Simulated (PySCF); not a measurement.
# Finite-field polarisability of Po⁻ (polonium, charge -1)

[Xe] 4f14 5d10 6s2 6p5, 2P determinant. Calculation: PySCF 2.14, in aug-cc-pwCVTZ-DK3; scalar relativity by spin-free X2C-1e. Frozen: [Xe] 4f14 5d10. Energy changes in a uniform field (μhartree):

| axis | F (au) | HF | MP2 | CCSD | CCSD(T) |
| --- | --- | --- | --- | --- | --- |
| x | 0.0016 | -94.776 | -101.067 | -101.189 | -102.773 |
| x | 0.0032 | -379.258 | -404.444 | -404.948 | -411.292 |
| y | 0.0014 | -98.201 | -104.881 | -104.814 | -107.084 |
| y | 0.0028 | -393.070 | -419.774 | -419.553 | -428.642 |

By symmetry the remaining axis equals y.

(1) Derive α along x at CCSD(T) from the two fields.

(2) And the mean polarisability at each level?

The polarisability of an anion needs two sets of diffuse s and p functions; this basis lacks them, so these values show the method and not the converged property.

Spin-orbit coupling, absent here, splits the open shell strongly.

Answers

(1) With ΔE = −αF²/2 − γF⁴/24, α = −(16 ΔE(F) − ΔE(2F))/(6F²) = 80.28 bohr³.

(2) The components xx, yy, zz at CCSD(T) are 80.28, 109.2, 109.2, the third axis being equal by symmetry to one of the two computed. Means: HF 91.47, MP2 97.65, CCSD 97.63, CCSD(T) 99.59 bohr³.

Timing: the PySCF run behind this took 2.4 min (wall time) on 2 threads of Arm Neoverse V1. The host was shared with other jobs. Work shared with other runs, such as the integrals, isn't counted.
